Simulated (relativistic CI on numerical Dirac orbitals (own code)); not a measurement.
## Radial parameters of Cf¹¹⁺

Method of calculation: Dirac-Coulomb-Breit CI, separate exchange-only KLI orbitals for each configuration, model QED, unscaled Slater integrals (own radial code, finite nucleus).

Slater integrals F^k, G^k are unscaled and averaged over j, outside the closed core [Xe] 4f14 5d10 6s2; ζ comes from projecting the Hamiltonian with its Breit term on Σ l·s of the shell.

- 5f5 6p2: F^2(5f,5f) = 108210, F^4(5f,5f) = 72361, F^6(5f,5f) = 53790, ζ(5f) = 4576.1, F^2(6p,6p) = 80065, F^2(5f,6p) = 74150, G^2(5f,6p) = 40929, G^4(5f,6p) = 32382, ζ(6p) = 113760 cm⁻¹; <r>(5f) = 0.9449, <r^2>(5f) = 1.026, <r>(6p) = 1.347, <r^2>(6p) = 2.016 (bohr units).
- 5f6 7s: F^2(5f,5f) = 108100, F^4(5f,5f) = 72314, F^6(5f,5f) = 53761, ζ(5f) = 4331, G^3(5f,7s) = 8564.5 cm⁻¹; <r>(5f) = 0.9469, <r^2>(5f) = 1.03, <r>(7s) = 2.119, <r^2>(7s) = 4.957 (bohr units).

Averages of the first 2 configurations, taken without configuration mixing, which lowers the lowest level and can move excited configurations by several eV; other configurations of the list can lie among them:

```csv
Configuration,Parity,States,Average energy above the lowest level (eV)
5f5 6p2,odd,30030,39.1
5f6 7s,even,6006,107.4
```

Timing: the run behind this needed 5.9 s on one thread (processor not recorded).
